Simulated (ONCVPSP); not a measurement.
Plane-wave convergence, ONCV potential for vanadium (V)

* Element: V (Z = 23)
* Generator: ONCVPSP 4.0.1
* Type: optimised norm-conserving Vanderbilt (ONCV)
* Functional: LDA (Perdew-Wang 92)
* Relativity: scalar-relativistic
* Frozen core: [Ne]
* Valence charge: 13
* Reference configuration: 3s2 3p6 3d3 4s1.5 4p0.5
* Partial waves: 3s+4s: rc 1.80 bohr, ncon 4, nbas 7, qcut 6.8 1/bohr, 2 projectors; 3p+4p: rc 1.70 bohr, ncon 5, nbas 9, qcut 6.4 1/bohr, 2 projectors; 3d: rc 1.75 bohr, ncon 4, nbas 9, qcut 9.9 1/bohr, 2 projectors, debl 3.2 Ha; f scattering state at 0.07 Ha: rc 1.50 bohr, ncon 4, nbas 7, qcut 8.4 1/bohr, 1 projector
* Local potential: polynomial inside 1.25 bohr (lpopt 5, dvloc0 4 Ha)
* Core correction: none

**Question.** For each optimised wave give the share of its norm inside rc, the residual kinetic energy above qcut (Ha) and the cutoffs (Ha) for errors of 10, 1, 0.1 and 0.01 mHa per electron.

**Answer.**

```csv
wave,norm inside rc,residual KE,10 mHa,1 mHa,0.1 mHa,0.01 mHa
3s,0.977,5.3e-07,6.5,8.7,15.4,19.3
4s,0.080,3.2e-06,4.8,7.5,16.8,21.2
3p,0.933,5.1e-04,15.4,19.5,48.8,86.6
4p,0.025,5.1e-05,10.1,15.3,19.5,29.4
3d,0.734,1.1e-07,27.6,33.7,38.6,42.5
d projector 2,0.127,2.4e-06,30.3,37.1,42.2,46.6
f projector 1,0.000,2.5e-10,0.1,0.3,0.8,2.2
```

The occupied waves need 34 Ha and 49 Ha for 1 and 0.1 mHa. Rows with under 1 % of the norm inside rc give no meaningful cutoff. 1 of 4 tests not solved or not reliable.

The ONCVPSP run behind this took 5.3 s on one thread (processor not recorded).
